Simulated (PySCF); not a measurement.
Distorted geometries of [Nd(MeCOO)]2+

[Nd(MeCOO)]2+ (singlet in the valence; each metal's 4f electrons, 3 of them, lie in its core potential, out of spins and levels). PySCF 2.14.0, RKS TPSS, Nd lcecp-1-SVP with ECP49, O def2-SVP, C def2-SVP, H def2-SVP; non-relativistic Hamiltonian with scalar-relativistic core potentials where named; density fitting; no spin-orbit coupling. Relaxed geometry:

```xyz
8

Nd    0.0173    0.0000   -0.5731
O     1.0903    0.0000    1.3187
O    -1.1027    0.0000    1.2983
C    -0.0155    0.0000    2.0393
C    -0.0265    0.0000    3.5036
H    -1.0534    0.0000    3.8951
H     0.5452   -0.8810    3.8647
H     0.5452    0.8810    3.8647
```

Problem. Order these distorted geometries by energy above the relaxed one, lowest first.
A.
```xyz
8

Nd    0.0288    0.0045   -0.5818
O     1.0504   -0.0086    1.3002
O    -1.0554    0.0214    1.2701
C    -0.0327    0.0008    2.1057
C    -0.0103   -0.0469    3.5281
H    -1.0469    0.0181    3.8863
H     0.5150   -0.8174    3.8610
H     0.5511    0.8282    3.8417
```
B.
```xyz
8

Nd    0.0084    0.0583   -0.5728
O     1.1336   -0.0472    1.4122
O    -1.1692    0.0352    1.3300
C     0.0163    0.0541    2.0870
C    -0.0562   -0.0549    3.5238
H    -1.0925    0.0434    3.9524
H     0.6232   -0.9851    3.7337
H     0.5362    0.8963    3.7450
```
C.
```xyz
8

Nd    0.2941    0.1063   -0.9264
O     1.2395   -0.0690    1.0866
O    -1.2243    0.1702    1.2087
C    -0.2283   -0.0656    2.1155
C     0.0391   -0.4113    3.8517
H    -0.8855    0.0220    4.0291
H     0.5413   -0.8741    3.9515
H     0.2241    1.1215    3.8945
```

Solution. A (0.53 eV), B (0.59 eV), C (13.16 eV).

Problem. Which forces (eV/Å) act in the one that lies 0.59 eV up?

Solution. 
```
Nd  -0.29 -0.13  1.65
O   -1.34  0.62 -0.82
O    3.10  0.58 -0.42
C   -2.25 -1.74 -1.60
C    1.20  0.59  0.25
H    0.85 -0.52 -0.29
H   -1.13  1.42  0.42
H   -0.14 -0.82  0.81
```
Forces carry noise of the integration grid, about 0.01 to 0.03 eV/Å.

No frequency check is given that shows the relaxed geometry to be a minimum. An lcecp potential fixes the number of 4f electrons, so in runs with it no electron can move into or out of that shell.

Run times: 4 timed runs behind this (inputs of 8 atoms) needed 6.9 to 41 s of wall time each, on 2 threads of Arm Neoverse V1. The hosts were shared with other jobs, which can slow a run.
